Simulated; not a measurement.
Basis sets compared for InMe2Cl (C₂H₆ClIn). Charge 0, multiplicity 1. Geometry PBE0-D4/def2-SVP. The program on 2 threads of Arm Neoverse V1 on a shared host; times are rough, and most runs start from earlier orbitals.

```xyz
10

In   -0.235    0.224   -0.340
C     0.904    1.596    0.859
H     1.978    1.383    0.751
H     0.633    1.489    1.920
H     0.700    2.622    0.528
C    -0.591   -1.894   -0.407
H    -1.116   -2.212    0.507
H     0.362   -2.439   -0.469
H    -1.209   -2.130   -1.283
Cl   -1.426    1.361   -2.066
```

In the def2 sets In takes a core potential; there is no spin–orbit coupling.

Binding counts from free atoms (In doublet, C triplet, H doublet, Cl doublet) in the same basis, without a counterpoise term.

| level | functions | energy (Eh) | HOMO (eV) | LUMO (eV) | binding per atom (eV) | wall time |
| --- | --- | --- | --- | --- | --- | --- |
| PBE-D4/def2-SVP | 102 | -729.6930 | -6.16 | -1.80 | 3.51 | 1.4 s |
| PBE-D4/def2-TZVP | 185 | -729.9552 | -6.35 | -1.93 | 3.51 | 3 s |
| r2SCAN-D4/def2-TZVP (with forces) | 185 | -730.2450 | -6.62 | -1.68 | 3.49 | 7.5 s |
| PBE0-D4/def2-SVP | 102 | -729.7515 | -7.44 | -1.10 | 3.48 | 2.1 s |
| PBE0-D4/def2-TZVP (with forces) | 185 | -730.0071 | -7.57 | -1.21 | 3.48 | 7 s |

Estimate the rows for PBE-D4/def2-TZVPD, r2SCAN-D4/def2-TZVPD, PBE0-D4/def2-TZVPD.


| level | functions | energy (Eh) | HOMO (eV) | LUMO (eV) | binding per atom (eV) | wall time |
| --- | --- | --- | --- | --- | --- | --- |
| PBE-D4/def2-TZVPD | 230 | -729.9566 | -6.39 | -1.97 | 3.51 | 4.6 s |
| r2SCAN-D4/def2-TZVPD | 230 | -730.2459 | -6.64 | -1.70 | 3.49 | 9 s |
| PBE0-D4/def2-TZVPD | 230 | -730.0082 | -7.60 | -1.24 | 3.48 | 6.5 s |
